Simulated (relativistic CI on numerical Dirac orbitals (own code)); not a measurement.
**Lr44+: sensitivity of the levels to the model**

Base calculation: Dirac-Coulomb-Breit CI, orbitals from a KLI potential per configuration, QED by a radiative potential, unscaled Slater integrals.

Configuration list (outside the closed core [Ar] 3d10): 4s2 4p6 4d10 4f13, 4s2 4p6 4d9 4f14, 4s2 4p6 4d10 4f12 5s, 4s2 4p6 4d10 4f11 5s2, 4s2 4p6 4d10 4f12 5p, 4s2 4p5 4d10 4f14, 4s2 4p6 4d10 4f11 5s 5p, 4s2 4p6 4d10 4f12 5d, 4s2 4p6 4d9 4f13 5s, 4s2 4p6 4d10 4f11 5p2, 4s2 4p6 4d9 4f12 5s2, 4s 4p6 4d10 4f14, 4s2 4p6 4d8 4f14 5s, 4s2 4p6 4d10 4f12 5f, 4s2 4p6 4d9 4f13 5p, 4s2 4p6 4d10 4f12 6s. Levels of other configurations are missing.

Variants: (1) Breit term removed; (2) non-relativistic limit. Shifts of the energy above 4s2 4p6 4d10 4f13 2F°_7/2, in cm⁻¹, for the lowest level and the first level of each name with at least 55 % of one term (blank where a level changes its place among those of its configuration and J or its character, or is not in the variant):

| Level | Base | Δ(1) | Δ(2) |
| --- | --- | --- | --- |
| 4s2 4p6 4d10 4f13 2F°_7/2 | 0 | 0 | 0 |
| 4s2 4p6 4d10 4f13 2F°_5/2 | 187977 | +5210 | -187977 |
| 4s2 4p6 4d10 4f12 5s 4H_13/2 | 2554585 | -11204 | +2165511 |
| 4s2 4p6 4d10 4f12 5s 2H_11/2 | 2570060 | -11632 |  |
| 4s2 4p6 4d10 4f12 5s 4F_9/2 | 2572512 | -13478 |  |
| 4s2 4p6 4d10 4f12 5s 4H_9/2 | 2742674 | -7084 |  |
| 4s2 4p6 4d10 4f12 5s 4H_11/2 | 2742765 | -6604 |  |
| 4s2 4p6 4d10 4f12 5s 4F_7/2 | 2758381 | -8189 | +1983612 |
| 4s2 4p6 4d10 4f12 5s 4F_5/2 | 2768776 | -9015 |  |
| 4s2 4p6 4d10 4f12 5s 4P_5/2 | 2816529 | -9133 |  |
| 4s2 4p6 4d10 4f12 5s 2I_13/2 | 2830699 | -4508 | +1995596 |
| 4s2 4p6 4d10 4f12 5s 2I_11/2 | 2831753 | -5020 | +1994541 |
| 4s2 4p6 4d10 4f12 5s 4P_3/2 | 2849814 | -11336 | +1974122 |
| 4s2 4p6 4d10 4f12 5s 2P_1/2 | 2860739 | -11543 | +1980984 |

At this charge energies of transitions that change n are usually good to better than 1 %, and those within a shell (Δn = 0) to a few per cent.

Ionisation energy from the two ground configurations alone: base 2243.66 eV; Breit term removed 2244.45 eV. The NIST ASD value (theoretical) is 2100 eV. The gap of more than 2 % comes from missing correlation, or from a tabulated value that is itself an estimate.

LS names give the leading component of a level, which can be under half, so a name can repeat, a term be missing and a line seem to break the LS rules.

Cost: 3 timed runs behind this took 0.97 to 1.5 s of wall time each, on one thread (processor not recorded).
